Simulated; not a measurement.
All-electron atom: U41+ in [Kr] 4d10 4f5. All-electron calculation, Dirac Kohn-Sham, PBE, spin-unpolarised, spherical densities, finite nucleus; open shells fill j = l - 1/2 first; Fermi nuclear charge, rms radius 5.8571 fm. Program: a radial shooting solver on a logarithmic mesh with Libxc functionals.

Normalised radial functions P(r) = r R(r) (large component), r in bohr:

r	3d5/2	4d3/2	4d5/2
0.001037	0.0001	0.0002	0.0000
0.001523	0.0002	0.0004	0.0001
0.002218	0.0006	0.0010	0.0004
0.003256	0.0017	0.0024	0.0010
0.004781	0.0050	0.0058	0.0031
0.007019	0.0144	0.0143	0.0089
0.01031	0.0402	0.0355	0.0247
0.01513	0.1074	0.0860	0.0657
0.02221	0.2691	0.1991	0.1637
0.03235	0.6065	0.4181	0.3641
0.0475	1.2249	0.7798	0.7140
0.06973	2.0664	1.1641	1.1184
0.1024	2.7113	1.1500	1.1777
0.1503	2.5062	0.2119	0.3304
0.2207	1.4233	-1.3373	-1.2176
0.324	0.4109	-1.9833	-1.9753
0.4718	0.0485	-1.1604	-1.2196
0.6927	0.0014	-0.2499	-0.2777
1.017	0.0000	-0.0138	-0.0164
1.493	0.0000	-0.0001	-0.0001

3d5/2: eigenvalue -5135.2 eV, 0 radial nodes, <r> = 0.140 bohr, 90 % of the charge inside 0.215 bohr. 4d3/2: eigenvalue -2238.6 eV, 1 radial node at r = 0.159 bohr, <r> = 0.324 bohr, 90 % of the charge inside 0.475 bohr. 4d5/2: eigenvalue -2187.3 eV, 1 radial node at r = 0.164 bohr, <r> = 0.333 bohr, 90 % of the charge inside 0.486 bohr.

Timing: the run behind this took 0.14 s of wall time on one thread (processor not recorded).
